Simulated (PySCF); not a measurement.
All of these have the formula C5H3F2N. Method used: PySCF 2.14.0, density-fitted response routines, TDDFT CAM-B3LYP/def2-SVPD, vertical, gas phase, core orbitals frozen in the response. Geometries: GFN2-xTB; one conformer of each isolated species. Triplets are in the Tamm–Dancoff approximation.

Task: Rank by computed HOMO–LUMO gap, lowest first.
A. `c1c(c(ncc1)F)F`
B. `C=C(F)/C(F)=C\C#N`
C. `N#C[C@@]1(F)C/C1=C/F`
D. `Fc1ccc(F)nc1`
E. `c1(ccnc(F)c1)F`

Result: B (7.55 eV), D (8.56 eV), A (8.78 eV), E (9.21 eV), C (9.53 eV).

```tsv
SMILES	gap (eV)	first f ≥ 0.01 (nm)	LUMO (eV)	HOMO (eV)	T1 (eV)	α (au)	S1 mainly
C=C(F)/C(F)=C\C#N	7.55	238	-1.54	-9.09	2.86	71.6	H→L (97%)
Fc1ccc(F)nc1	8.56	234	-0.42	-8.98	4.10	62.0	H→L (87%)
Fc1cccnc1F	8.78	227	-0.29	-9.07	4.22	62.4	H→L (84%)
Fc1ccnc(F)c1	9.21	218	-0.14	-9.35	4.33	62.0	H→L (62%)
N#C[C@@]1(F)C/C1=C/F	9.53	183	-0.35	-9.89	4.20	63.0	H-1→L (91%)
```

H and L stand for HOMO and LUMO.

- `C=C(F)/C(F)=C\C#N`: Löwdin shares by element: HOMO carbon 66% or more (atoms not listed hold the other 34%); LUMO carbon 69% or more (atoms not listed hold the other 31%).
- `Fc1ccc(F)nc1`: Löwdin shares by element: HOMO carbon 66% or more (atoms not listed hold the other 34%); LUMO carbon 57% or more, nitrogen 19% (atoms not listed hold the other 24%).
- `Fc1cccnc1F`: Löwdin shares by element: HOMO carbon 70% or more (atoms not listed hold the other 30%); LUMO carbon 49% or more, nitrogen 22% (atoms not listed hold the other 30%).
- `Fc1ccnc(F)c1`: Löwdin shares by element: HOMO carbon 72% or more (atoms not listed hold the other 28%); LUMO carbon 59% or more, nitrogen 16% (atoms not listed hold the other 26%).
- `N#C[C@@]1(F)C/C1=C/F`: Löwdin shares by element: HOMO carbon 72% or more, fluorine 15% or more; LUMO carbon 50% or more, nitrogen 10% (atoms not listed hold the other 40%).

Timing: 5 timed runs behind this (TDDFT CAM-B3LYP/def2-SVPD; inputs of 11 atoms) took 25 to 36 s of wall time each (median 33 s), on one thread of Arm Neoverse V2 (where recorded). Some hosts were shared with other jobs, which can slow a run.
